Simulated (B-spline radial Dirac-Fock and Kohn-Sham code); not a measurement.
**Successive ionisation energies of astatine: Dirac-Fock against NIST**

Calculated with a radial B-spline solver, using Dirac-Fock ΔSCF + Breit + QED. Each value is the difference of the configuration-average energies of two neighbouring ions in their tabulated ground configurations. Correlation energy is missing from these numbers. NIST's values refer to the lowest levels; many for high charge states are themselves semi-empirical or theoretical. Where a p, d or f shell is open in either ion the computed value averages over both j values and all terms, while the table refers to the lowest levels; that difference holds spin-orbit splitting (largest in heavy or highly charged ions), term energies where several electrons share open shells, and correlation, and it can reach 10 % or more.

| ion | configuration | computed (eV) | NIST (eV) | kind | NIST − computed (eV) |
| --- | --- | --- | --- | --- | --- |
| At⁴⁰⁺ | [Kr] 4d9 | 2025.1 | 2007 ± 4 | theoretical | -18.12 |
| At⁴¹⁺ | [Kr] 4d8 | 2088.8 | 2071 ± 4 | theoretical | -17.76 |
| At⁴²⁺ | [Kr] 4d7 | 2153.0 | 2139 ± 4 | theoretical | -14.02 |
| At⁴³⁺ | [Kr] 4d6 | 2217.9 | 2203 ± 4 | theoretical | -14.92 |
| At⁴⁴⁺ | [Kr] 4d5 | 2283.4 | 2266 ± 4 | theoretical | -17.43 |
| At⁴⁵⁺ | [Kr] 4d4 | 2349.6 | 2373 ± 4 | theoretical | +23.43 |
| At⁴⁶⁺ | [Kr] 4d3 | 2416.3 | 2439 ± 4 | theoretical | +22.66 |
| At⁴⁷⁺ | [Kr] 4d2 | 2483.7 | 2510 ± 4 | theoretical | +26.27 |
| At⁴⁸⁺ | [Kr] 4d1 | 2551.7 | 2576 ± 4 | theoretical | +24.26 |
| At⁴⁹⁺ | [Ar] 3d10 4s2 4p6 | 2906.7 | 2841 ± 4 | theoretical | -65.70 |
| At⁵⁰⁺ | [Ar] 3d10 4s2 4p5 | 2974.4 | 2905 ± 4 | theoretical | -69.40 |
| At⁵¹⁺ | [Ar] 3d10 4s2 4p4 | 3042.6 | 2977 ± 4 | theoretical | -65.57 |
| At⁵²⁺ | [Ar] 3d10 4s2 4p3 | 3111.2 | 3042 ± 4 | theoretical | -69.21 |
| At⁵³⁺ | [Ar] 3d10 4s2 4p2 | 3180.3 | 3312 ± 5 | theoretical | +131.68 |
| At⁵⁴⁺ | [Ar] 3d10 4s2 4p1 | 3249.9 | 3388 ± 5 | theoretical | +138.09 |
| At⁵⁵⁺ | [Ar] 3d10 4s2 | 3573.2 | 3573 ± 5 | theoretical | -0.23 |
| At⁵⁶⁺ | [Ar] 3d10 4s1 | 3648.7 | 3649 ± 3 | semi-empirical | +0.32 |
| At⁵⁷⁺ | [Ar] 3d10 | 6027.8 | 5976 ± 6 | theoretical | -51.83 |
| At⁵⁸⁺ | [Ar] 3d9 | 6183.3 | 6122 ± 6 | theoretical | -61.28 |
| At⁵⁹⁺ | [Ar] 3d8 | 6340.3 | 6279 ± 7 | theoretical | -61.31 |

**Question.** Where in this range is the largest relative jump, and why?

**Answer.** From At⁵⁶⁺ (3648.7 eV) to At⁵⁷⁺ (6027.8 eV), a factor of 1.65. The configuration goes from [Ar] 3d10 4s1 to [Ar] 3d10, so the next electron comes out of a deeper subshell.
